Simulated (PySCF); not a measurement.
# Exercise with solution: dipole moment from atomic charges

Ga(H)(F)2(AsH3) (AsF2GaH4), SMILES [AsH3].[F][GaH][F] (of its parts, which are bonded in the computed structure), neutral, multiplicity 1. Atoms are numbered in the order given.

```xyz
8

Ga    -1.1119     0.3348     0.0000
H     -1.4777     1.8432     0.0000
F     -1.2530    -0.6532     1.4627
F     -1.2530    -0.6532    -1.4627
As     1.5651     0.0042     0.0000
H      2.4667     0.4308    -1.1405
H      1.9182    -1.4656     0.0000
H      2.4667     0.4308     1.1405
```
Charge 0, spin multiplicity 1.

Geometry optimised at B3LYP-D3(BJ)/def2-SVP. The structure was generated by enumeration; whether it is a known compound was not checked.

Charges (e) from B3LYP/def2-TZVP run with PySCF:

```
atom  ESP fit     IAO
----  -------  ------
Ga1     0.854   0.971
H2     -0.199  -0.155
F3     -0.437  -0.561
F4     -0.437  -0.561
As5     0.027   0.305
H6      0.053  -0.004
H7      0.086   0.010
H8      0.053  -0.004
```

The dipole moment of the full density is 4.64 D.

Task: What dipole moment does each set of point charges give, and which comes closer to that of the density?

Result: 
μ = Σ q r, and 1 e Å = 4.8032 D.
ESP fit: Σ q r = (0.908, 0.410, 0.000) e Å, |μ| = 4.79 D.
IAO: Σ q r = (1.032, 0.755, 0.000) e Å, |μ| = 6.14 D.
ESP fit comes closer in size. Point charges leave out the atoms' own dipoles (lone pairs, polarised bonds); fits to the potential absorb them, partitions of the density don't.
